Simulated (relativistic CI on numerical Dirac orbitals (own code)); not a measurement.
## Inner-shell lines of Eu33+

Method of calculation: Dirac-Coulomb-Breit CI, separate exchange-only KLI orbitals for each configuration, model QED, valence Slater integrals scaled by 0.85 (own radial code, finite nucleus).

Configuration list (outside the closed core 1s2 2s2 3s2 3p6 3d10): 2p⁶4s², 2p⁵4s²4d, 2p⁵4s²5s, 2p⁵4s²5d, 2p⁵4s4p5d, 2p⁶4s4p, 2p⁵4s4p5s. Levels of other configurations are missing.

The table holds the strongest lines. The upper levels have an inner-shell vacancy. Auger decay, open to those above the ionisation limit, is not computed, and radiative decays to configurations outside the model are missing too. Absolute energies can be off by a few tenths of a per cent, and at this charge the scaling can make term splittings too narrow, so close lines can change order. LS names give the leading component, which can be well under half, for lower levels too. Brackets number the levels in order of energy.

| E (eV) | Upper | Lower | A (s⁻¹) | gA (s⁻¹) |
| --- | --- | --- | --- | --- |
| 7103.8 | 2p⁵4s²4d ¹P°1 [13] | 2p⁶4s² ¹S0 [1] | 2.68e+14 | 8.05e+14 |
| 7563.5 | 2p⁵4s4p5d ¹D2 [119] | 2p⁶4s4p ¹P°1 [5] | 1.01e+13 | 5.05e+13 |
| 7563.6 | 2p⁵4s4p5d ³P0 [73] | 2p⁶4s4p ³P°1 [3] | 1.16e+14 | 1.16e+14 |
| 7564.1 | 2p⁵4s4p5d ³D3 [98] | 2p⁶4s4p ³P°2 [4] | 1.49e+13 | 1.05e+14 |
| 7564.2 | 2p⁵4s4p5d ³D2 [121] | 2p⁶4s4p ¹P°1 [5] | 2.09e+13 | 1.04e+14 |
| 7564.3 | 2p⁵4s4p5d ³D1 [63] | 2p⁶4s4p ³P°0 [2] | 1.01e+14 | 3.03e+14 |
| 7564.4 | 2p⁵4s4p5d ³D1 [74] | 2p⁶4s4p ³P°1 [3] | 1.15e+14 | 3.46e+14 |
| 7564.5 | 2p⁵4s4p5d ¹P1 [123] | 2p⁶4s4p ¹P°1 [5] | 2.17e+13 | 6.50e+13 |
| 7564.5 | 2p⁵4s4p5d ³D2 [75] | 2p⁶4s4p ³P°1 [3] | 1.14e+14 | 5.70e+14 |
| 7565.2 | 2p⁵4s4p5d ³P2 [100] | 2p⁶4s4p ³P°2 [4] | 9.97e+13 | 4.98e+14 |
| 7565.6 | 2p⁵4s²5d ¹P°1 [39] | 2p⁶4s² ¹S0 [1] | 1.19e+14 | 3.56e+14 |
| 7565.9 | 2p⁵4s4p5d ³D3 [102] | 2p⁶4s4p ³P°2 [4] | 5.05e+13 | 3.54e+14 |
| 7565.9 | 2p⁵4s4p5d ¹P1 [125] | 2p⁶4s4p ¹P°1 [5] | 9.75e+13 | 2.92e+14 |
| 7566.0 | 2p⁵4s4p5d ³P2 [126] | 2p⁶4s4p ¹P°1 [5] | 2.07e+13 | 1.03e+14 |
| 7566.1 | 2p⁵4s4p5d ³S1 [103] | 2p⁶4s4p ³P°2 [4] | 1.12e+14 | 3.35e+14 |
| 7566.2 | 2p⁵4s4p5d ³P2 [104] | 2p⁶4s4p ³P°2 [4] | 9.21e+12 | 4.60e+13 |
| 7567.2 | 2p⁵4s4p5d ¹S0 [127] | 2p⁶4s4p ¹P°1 [5] | 1.23e+14 | 1.23e+14 |
| 7568.3 | 2p⁵4s4p5d ³D3 [106] | 2p⁶4s4p ³P°2 [4] | 4.62e+13 | 3.23e+14 |
| 7569.0 | 2p⁵4s4p5d ¹D2 [129] | 2p⁶4s4p ¹P°1 [5] | 6.28e+13 | 3.14e+14 |
| 7735.8 | 2p⁵4s²4d ³D°1 [131] | 2p⁶4s² ¹S0 [1] | 1.63e+14 | 4.89e+14 |
| 8201.5 | 2p⁵4s4p5d ³D2 [159] | 2p⁶4s4p ³P°1 [3] | 3.15e+13 | 1.57e+14 |
| 8201.9 | 2p⁵4s4p5d ³P1 [160] | 2p⁶4s4p ³P°1 [3] | 5.05e+13 | 1.52e+14 |
| 8202.0 | 2p⁵4s4p5d ³P0 [161] | 2p⁶4s4p ³P°1 [3] | 6.91e+13 | 6.91e+13 |
| 8202.4 | 2p⁵4s4p5d ³D1 [155] | 2p⁶4s4p ³P°0 [2] | 5.95e+13 | 1.78e+14 |
| 8202.7 | 2p⁵4s4p5d ³D1 [189] | 2p⁶4s4p ¹P°1 [5] | 3.61e+13 | 1.08e+14 |
| 8203.6 | 2p⁵4s4p5d ³P2 [175] | 2p⁶4s4p ³P°2 [4] | 6.02e+13 | 3.01e+14 |
| 8203.8 | 2p⁵4s4p5d ³D3 [176] | 2p⁶4s4p ³P°2 [4] | 5.51e+13 | 3.86e+14 |
| 8203.9 | 2p⁵4s²5d ³D°1 [147] | 2p⁶4s² ¹S0 [1] | 7.20e+13 | 2.16e+14 |
| 8204.4 | 2p⁵4s4p5d ³F2 [191] | 2p⁶4s4p ¹P°1 [5] | 6.19e+13 | 3.09e+14 |
| 8204.5 | 2p⁵4s4p5d ³D1 [192] | 2p⁶4s4p ¹P°1 [5] | 3.16e+13 | 9.47e+13 |
| 8204.8 | 2p⁵4s4p5d ⁵P1 [177] | 2p⁶4s4p ³P°2 [4] | 6.34e+13 | 1.90e+14 |
| 8205.6 | 2p⁵4s4p5d ³P0 [193] | 2p⁶4s4p ¹P°1 [5] | 7.06e+13 | 7.06e+13 |
| 8206.4 | 2p⁵4s4p5d ³D1 [166] | 2p⁶4s4p ³P°1 [3] | 1.86e+13 | 5.57e+13 |
| 8206.5 | 2p⁵4s4p5d ³D3 [180] | 2p⁶4s4p ³P°2 [4] | 9.35e+12 | 6.54e+13 |
| 8206.7 | 2p⁵4s4p5d ³D2 [167] | 2p⁶4s4p ³P°1 [3] | 3.32e+13 | 1.66e+14 |

The calculation behind this took 0.43 s on one thread (processor not recorded).
